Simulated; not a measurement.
Values are calculated unless marked as measured or tabulated.
All-electron atom: Al2+ in [He] 2s2 2p5 3s1 4f1 (not the ground configuration). Code: a radial shooting solver on a logarithmic mesh with Libxc functionals. Model: scalar-relativistic Kohn-Sham, r2SCAN, spin-polarised, spherical densities, finite nucleus; open shells are filled with parallel spins first; meta-GGA in the generalised Kohn-Sham scheme; Fermi nuclear charge, rms radius 3.061 fm.

Unscreened Slater integrals over Kohn-Sham orbitals (hartree). They are taken over the spin-up orbitals.

\begin{tabular}{lr}
integral & value \\ \hline
F0(4f,4f) & 0.15388 \\
F2(4f,4f) & 0.085292 \\
F4(4f,4f) & 0.056753 \\
F6(4f,4f) & 0.041909 \\
F0(4f,3s) & 0.19162 \\
G3(4f,3s) & 0.011894 \\
F0(4f,2p) & 0.19284 \\
F2(4f,2p) & 0.0045459 \\
G2(4f,2p) & 0.00013941 \\
G4(4f,2p) & 8.8916e-05 \\
F0(4f,2s) & 0.19284 \\
G3(4f,2s) & 9.3928e-05 \\
F0(3s,3s) & 0.46528 \\
F0(3s,2p) & 0.61115 \\
G1(3s,2p) & 0.047812 \\
F0(3s,2s) & 0.60684 \\
G0(3s,2s) & 0.038011 \\
F0(2p,2p) & 1.6222 \\
F2(2p,2p) & 0.74904 \\
F0(2p,2s) & 1.5526 \\
G1(2p,2s) & 0.92785 \\
F0(2s,2s) & 1.5074 \\
\end{tabular}

Derived for the open shells (J is the average intra-shell exchange parameter used in DFT+U). 2p: J = F2/5 = 0.1498 hartree. 4f: F4/F2 = 0.665, F6/F2 = 0.491, J = (286 F2 + 195 F4 + 250 F6)/6435 = 0.007139 hartree.

Run time: the run behind this took 0.18 s of wall time on one thread of Arm Neoverse N1. The host was shared, so the time is rough.
